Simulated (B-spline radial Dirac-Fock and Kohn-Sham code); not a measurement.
**Core and valence levels of Pm²⁺**

System: promethium as Pm²⁺ in the configuration [Xe] 4f5, inside a Watson sphere of charge -2 and radius 2.2 Å (a model of the Madelung potential; inside it an electron's potential energy is raised by 13.1 eV); nuclear rms radius 4.962 fm (A = 145).

Input file task.json (cfg lists n, l and occupation; rrms is the nuclear radius in fm):

```json
{"items": [{
  "Z": 61,
  "q": 2,
  "cfg": [[1, 0, 2], [2, 0, 2], [2, 1, 6], [3, 0, 2], [3, 1, 6], [3, 2, 10], [4, 0, 2], [4, 1, 6], [4, 2, 10], [4, 3, 5], [5, 0, 2], [5, 1, 6]],
  "A": 145,
  "rrms": 4.962,
  "watson": [-2, 2.2],
  "do": ["binding"]
}]}
```

Run with: `python xray_run.py task.json out`

Method: ΔSCF Dirac-Fock with Breit, self-energy and vacuum polarisation, finite nucleus, configuration average. Computed with a B-spline atomic structure program. Correlation and solid-state effects are left out. Energies are counted from the vacuum level.

All terms are in eV, carry their sign (relaxation lowers the binding energy) and add up to the binding energy; ⟨r⟩ is the mean radius of the orbital in the initial state.

```
  subshell  −ε (Koopmans)  relaxation    Gaunt  retardation     QED  binding energy  ⟨r⟩ (bohr)
    K (1s)        45447.6      -75.13  -132.89        11.36  -62.61         45188.4       0.023
   L1 (2s)         7501.9      -42.47   -13.28         0.86   -8.35          7438.7       0.098
L2 (2p1/2)         7085.7      -46.38   -23.29         2.58    0.39          7019.1       0.083
L3 (2p3/2)         6523.8      -44.50   -16.53         3.23   -0.53          6465.5       0.089
   M1 (3s)         1684.1      -21.86    -2.13         0.10   -1.82          1658.4       0.259
M2 (3p1/2)         1505.2      -22.53    -3.93         0.39    0.06          1479.2       0.249
M3 (3p3/2)         1389.7      -21.70    -2.61         0.54   -0.12          1365.8       0.262
M4 (3d3/2)         1082.9      -23.65    -1.44         0.10    0.16          1058.1       0.233
M5 (3d5/2)         1058.3      -23.32    -0.87         0.11    0.09          1034.3       0.237
   N1 (4s)          356.2       -8.87    -0.40         0.02   -0.41           346.5       0.593
N2 (4p1/2)          286.0       -8.55    -0.75         0.08    0.02           276.8       0.609
N3 (4p3/2)          260.7       -8.02    -0.45         0.11   -0.02           252.3       0.636
N4 (4d3/2)          143.8       -7.31    -0.15         0.01    0.04           136.3       0.685
N5 (4d5/2)          139.2       -7.13    -0.04         0.01    0.02           132.0       0.695
 N6,7 (4f)          10.35       -4.32     0.11        -0.02    0.02            6.15       0.992
   O1 (5s)          51.77       -1.22    -0.06         0.00   -0.06           50.43       1.466
O2 (5p1/2)          30.62       -1.01    -0.09         0.01    0.01           29.53       1.639
O3 (5p3/2)          27.09       -0.87    -0.05         0.01    0.00           26.19       1.723
```

For the deepest level, K (1s), the Breit terms make up -0.269 % of the binding energy, QED -0.139 % and orbital relaxation -0.166 %.
